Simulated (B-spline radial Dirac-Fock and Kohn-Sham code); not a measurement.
**Dipole and non-dipole photoemission parameters of Th⁺ 5p3/2**

System: the Th⁺ ion in the configuration [Rn] 6d1 7s2; threshold 197.2 eV (orbital energy of the model). Level of theory: Dirac-Hartree-Slater photoionisation with a Latter tail; cross sections with all multipoles, angular parameters from the dipole term and its interference with E2; a radial finite-basis atomic code.

For linearly polarised light dσ/dΩ = σ/(4π) [1 + β P₂(cos θ) + (δ + γ cos²θ) sin θ cos φ], with θ from the polarisation vector and φ the angle between the beam and the projection of the electron momentum on the plane normal to the polarisation.

| hν (eV) | σ (kb) | β | γ | δ |
| --- | --- | --- | --- | --- |
| 207 | 327 | -0.332 | 0.035 | 0.031 |
| 415 | 146 | 0.096 | -0.055 | 0.061 |
| 600 | 97.6 | 0.613 | 0.156 | 0.049 |
| 658 | 87.3 | 0.720 | 0.206 | 0.044 |
| 786 | 69.4 | 0.902 | 0.284 | 0.033 |
| 809 | 66.7 | 0.929 | 0.293 | 0.031 |
| 878 | 59.7 | 1.001 | 0.315 | 0.026 |
| 1000 | ? | ? | ? | ? |
| 1020 | 48.5 | 1.120 | 0.337 | 0.017 |
| 2000 | 17.5 | 1.497 | 0.200 | -0.004 |
| 2200 | 14.9 | 1.534 | 0.160 | -0.005 |
| 2660 | 10.8 | 1.598 | 0.081 | -0.004 |
| 2800 | 9.89 | 1.613 | 0.061 | -0.004 |
| 3090 | 8.31 | 1.641 | 0.025 | -0.002 |
| 4000 | 5.18 | 1.699 | -0.042 | 0.002 |
| 4180 | 4.76 | 1.707 | -0.047 | 0.003 |
| 4780 | 3.68 | 1.729 | -0.051 | 0.006 |
| 4950 | 3.44 | 1.734 | -0.049 | 0.007 |
| 5060 | 3.29 | 1.737 | -0.046 | 0.008 |
| 5210 | 3.10 | 1.741 | -0.042 | 0.008 |
| 7260 | 1.57 | 1.771 | 0.087 | 0.017 |
| 7540 | 1.45 | 1.772 | 0.112 | 0.018 |
| 11800 | 0.534 | 1.771 | 0.578 | 0.029 |
| 15000 | 0.302 | 1.752 | 0.942 | 0.036 |

Problem. Give the values at 1000 eV.

Solution. σ = 49.8 kb, β = 1.105, γ = 0.336, δ = 0.018.

Values without a named source are computed, but for edge energies of neutral atoms, which are taken from tables.
